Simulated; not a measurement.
C₂₁H₄F₈N₄OOs⁺, that is OsCO octafluoroporphyrin with one electron fewer. Total charge 1; doublet. Geometry r2SCAN-D4/def2-SVP, that of the neutral singlet; atoms count from 1.

Cartesian coordinates in Å:
```
F -1.527 1.046 -5.165
C -1.679 0.776 -3.879
C -2.836 0.641 -3.165
F -4.086 0.747 -3.585
C -2.467 0.368 -1.797
C -3.363 0.183 -0.748
C -3.018 -0.030 0.584
N -1.739 -0.123 1.086
C -1.835 -0.318 2.446
C -0.769 -0.449 3.333
C 0.580 -0.375 2.996
N 1.090 -0.188 1.730
C 2.464 -0.156 1.832
C 3.360 0.030 0.783
C 3.015 0.243 -0.549
N 1.736 0.281 -1.060
C 1.831 0.532 -2.411
C 0.766 0.664 -3.298
C -0.583 0.589 -2.961
N -1.093 0.345 -1.704
C 3.224 0.662 -2.763
F 3.655 0.923 -3.986
C 3.951 0.484 -1.620
F 5.263 0.531 -1.457
C 2.831 -0.327 3.216
F 4.080 -0.326 3.655
C 1.674 -0.461 3.931
F 1.520 -0.624 5.235
C -3.229 -0.346 2.815
F -3.661 -0.499 4.056
C -3.955 -0.169 1.672
F -5.269 -0.108 1.526
H -4.429 0.233 -0.986
H -1.013 -0.599 4.388
H 4.425 0.031 1.030
H 1.009 0.866 -4.344
Os 0.002 -0.128 -0.021
C 0.029 -1.900 -0.313
O 0.047 -3.051 -0.503
```

In the def2 sets Os takes a core potential; there is no spin–orbit coupling. Single mean-field runs in def2-TZVP are fitted with def2-universal-jkfit.

Q: Estimate the Mulliken populations of the heavy atoms from the PBE0/def2-TZVP orbitals of the program.

A: 
```
atom  charge (e)  spin (α − β)  d electrons
  F1       -0.14          0.01            –
  C2        0.17          0.01            –
  C3        0.17          0.01            –
  F4       -0.14          0.01            –
  C5        0.25          0.20            –
  C6       -0.39         -0.11            –
  C7        0.25          0.20            –
  N8       -0.22         -0.07            –
  C9        0.25          0.20            –
 C10       -0.39         -0.11            –
 C11        0.25          0.20            –
 N12       -0.22         -0.07            –
 C13        0.25          0.20            –
 C14       -0.39         -0.11            –
 C15        0.25          0.20            –
 N16       -0.22         -0.07            –
 C17        0.25          0.20            –
 C18       -0.39         -0.11            –
 C19        0.25          0.20            –
 N20       -0.22         -0.07            –
 C21        0.17          0.01            –
 F22       -0.14          0.01            –
 C23        0.17          0.01            –
 F24       -0.14          0.01            –
 C25        0.17          0.01            –
 F26       -0.14          0.01            –
 C27        0.17          0.01            –
 F28       -0.14          0.01            –
 C29        0.17          0.01            –
 F30       -0.14          0.01            –
 C31        0.17          0.01            –
 F32       -0.14          0.01            –
Os37        0.44         -0.03         6.55
 C38        0.16          0.00            –
 O39       -0.15         -0.01            –
```
Mulliken values depend strongly on the basis.

Q: Where does the spin sit?

A: Summed by element: F 0.04, C 1.24, N -0.27, H 0.02, Os -0.03, O -0.01, of 1 unpaired in all. Largest on single atoms: C7 0.20, C5 0.20, C17 0.20.

Q: And the Mayer bond orders between heavy atoms (over 0.3, the first 40 of 42)?

A: N8–Os37 0.66 (2.06 Å); N12–Os37 0.66 (2.06 Å); N16–Os37 0.66 (2.06 Å); N20–Os37 0.66 (2.06 Å); Os37–C38 1.74 (1.80 Å); F1–C2 1.17 (1.32 Å); C2–C3 1.63 (1.37 Å); C2–C19 1.10 (1.44 Å); C3–F4 1.17 (1.32 Å); C3–C5 1.10 (1.44 Å); C5–C6 1.29 (1.39 Å); C5–N20 1.20 (1.38 Å); C6–C7 1.29 (1.39 Å); C7–N8 1.20 (1.38 Å); C7–C31 1.10 (1.44 Å); N8–C9 1.20 (1.38 Å); C9–C10 1.29 (1.39 Å); C9–C29 1.10 (1.44 Å); C10–C11 1.29 (1.39 Å); C11–N12 1.20 (1.38 Å); C11–C27 1.10 (1.44 Å); N12–C13 1.20 (1.38 Å); C13–C14 1.29 (1.39 Å); C13–C25 1.10 (1.44 Å); C14–C15 1.29 (1.39 Å); C15–N16 1.20 (1.38 Å); C15–C23 1.10 (1.44 Å); N16–C17 1.20 (1.38 Å); C17–C18 1.29 (1.39 Å); C17–C21 1.10 (1.44 Å); C18–C19 1.29 (1.39 Å); C19–N20 1.20 (1.38 Å); C21–F22 1.17 (1.32 Å); C21–C23 1.63 (1.37 Å); C23–F24 1.17 (1.32 Å); C25–F26 1.17 (1.32 Å); C25–C27 1.63 (1.37 Å); C27–F28 1.17 (1.32 Å); C29–F30 1.17 (1.32 Å); C29–C31 1.63 (1.37 Å).
